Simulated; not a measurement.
Results of a calculation; reference values are marked as such.
Task: Fm12+, configuration [Hg] 5f6 6p2 (the NIST ground configuration). Level of theory: non-relativistic Kohn-Sham, LDA (Slater exchange, Perdew-Wang correlation), spin-unpolarised, spherical densities, point nucleus; relativity is left out, which matters for an element this heavy (a radial shooting solver on a logarithmic mesh with Libxc functionals). Some entries of the table are withheld. Estimate them.

| orbital | occ. | eigenvalue (hartree) | <1/r> (bohr^-1) |
|---|---|---|---|
| 1s | 2 | -4395.456 | 99.40 |
| 2s | 2 | -782.0107 | 23.66 |
| 2p | 6 | -759.1687 | 23.71 |
| 3s | 2 | -208.3824 | 9.385 |
| 3p | 6 | -196.9646 | (1) |
| 3d | 10 | -175.5589 | 9.321 |
| 4s | 2 | (2) | 4.324 |
| 4p | 6 | -55.12940 | 4.255 |
| 4d | 10 | -44.93702 | 4.119 |
| 4f | 14 | -30.68724 | 3.915 |
| 5s | 2 | -19.19016 | 2.091 |
| 5p | 6 | -16.93934 | (3) |
| 5d | 10 | -12.90511 | 1.834 |
| 5f | 6 | -7.93163 | 1.506 |
| 6s | 2 | -7.90678 | 1.034 |
| 6p | 2 | -7.07738 | 0.9756 |

Result: 
(1) 3p <1/r> (bohr^-1): 9.358
(2) 4s eigenvalue (hartree): -60.56254
(3) 5p <1/r> (bohr^-1): 2.009

Time and hardware: the run behind this took 0.14 s on one thread (processor not recorded).
